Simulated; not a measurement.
Gas-phase electronic energies from the program, PBE0-D4/def2-TZVP geometries. CCSD(T)/CBS adds triple-zeta CCSD(T) − MP2 to the extrapolated MP2 energy (def2 sets, frozen cores). This one scheme is used for every species. DFT in def2-TZVPP. For As outer-core shells are correlated without core-valence functions, which leaves a few kJ/mol of doubt a bond. Scalar relativity is left out up to krypton. One conformer a species, not always the lowest.

Consider the ligand exchange at the Si–C bond: `C[AsH]C[SiH3]` + `N[SiH3]` → `[SiH3]N[SiH3]` + `C[AsH]C`.

`C[AsH]C[SiH3]`:

```xyz
13

C     0.315   -1.724   -1.631
As   -0.809   -0.225   -1.027
C     0.470    0.593    0.239
Si   -0.372    1.622    1.554
H     0.775   -2.249   -0.794
H    -0.298   -2.420   -2.205
H     1.094   -1.330   -2.285
H    -1.558   -1.029    0.034
H     1.079   -0.184    0.709
H     1.136    1.231   -0.350
H     0.628    2.343    2.387
H    -1.276    2.625    0.928
H    -1.183    0.746    2.442
```

`N[SiH3]`:

Cartesian coordinates in Å:
```
N -0.803 -0.588 -0.385
Si 0.548 0.265 0.254
H -0.999 -0.542 -1.372
H -1.658 -0.635 0.145
H 1.730 -0.058 -0.585
H 0.423 1.753 0.292
H 0.759 -0.196 1.651
```

`[SiH3]N[SiH3]`:

Cartesian coordinates in Å:
```
Si -0.752 -1.317 0.368
N 0.198 -0.217 -0.561
Si 0.677 1.396 -0.175
H -1.326 -0.557 1.506
H 0.048 -2.455 0.902
H -1.848 -1.899 -0.454
H 0.571 -0.586 -1.425
H -0.080 1.806 1.033
H 0.376 2.323 -1.300
H 2.136 1.506 0.106
```

`C[AsH]C`:

Cartesian coordinates in Å:
```
C 0.127 -1.447 -0.345
As 0.934 0.012 0.700
C -0.497 1.338 0.439
H -0.700 -1.868 0.229
H 0.870 -2.230 -0.502
H -0.243 -1.099 -1.309
H 1.815 0.529 -0.434
H -1.353 1.048 1.051
H -0.149 2.315 0.776
H -0.805 1.402 -0.604
```

```json
{"species": "`C[AsH]C[SiH3]`", "revPBE energy (Eh)": "-2606.76184"}
{"species": "`N[SiH3]`", "revPBE energy (Eh)": "-347.22028"}
{"species": "`[SiH3]N[SiH3]`", "revPBE energy (Eh)": "-637.87603"}
{"species": "`C[AsH]C`", "revPBE energy (Eh)": "-2316.12454"}
```

(1) Work out ΔE.

Largest T1 diagnostic among the species: 0.011.

Results:

(1) ΔE = (-637.87603) + (-2316.12454) − (-2606.76184) − (-347.22028) = -0.01845 Eh = -48.4 kJ/mol. CCSD(T)/CBS gives -54.0 kJ/mol.

In def2-TZVPP, CCSD(T) changes the Hartree–Fock value by +12.9 kJ/mol (the triples alone add +1.9 kJ/mol) and MP2 changes it by +12.8 kJ/mol. Leaving LDA and LC-ωPBE aside and taking each functional with its dispersion term where it has one, the values, not all of them listed here, spread over 12.9 kJ/mol, from BHLYP-D4 to PBE-D4. From PBE to PBE0 (25 % exact exchange), in def2-TZVPP and without D4, ΔE moves by −3.0 kJ/mol.

Wall times of runs on species here (7 to 13 atoms): PBE-D4/def2-TZVPP single point (4 runs), 0.65 to 4.3 s each on 2 to 4 threads; PBE0-D4/def2-TZVPP single point (4 runs), 0.6 to 6 s each on 2 to 4 threads; LC-wPBE/def2-TZVPP single point (3 runs), 0.7 to 4.4 s each on 2 to 4 threads; PBE0-D4/def2-TZVP relaxation (4 runs), 4 to 64 s each on 2 to 4 threads; CCSD(T)/def2-TZVPP single point (4 runs), 3.6 s to 4.1 min each on 2 to 4 threads, plus one NVIDIA H100 GPU for one of the runs; PBE0-D4/def2-TZVP vibrational analysis (4 runs), 15 s to 3.7 min each on 2 to 4 threads. They ran on Arm Neoverse V2 or virtual AMD Turin (where recorded). Some hosts and some GPUs were shared, and the program was a development build.
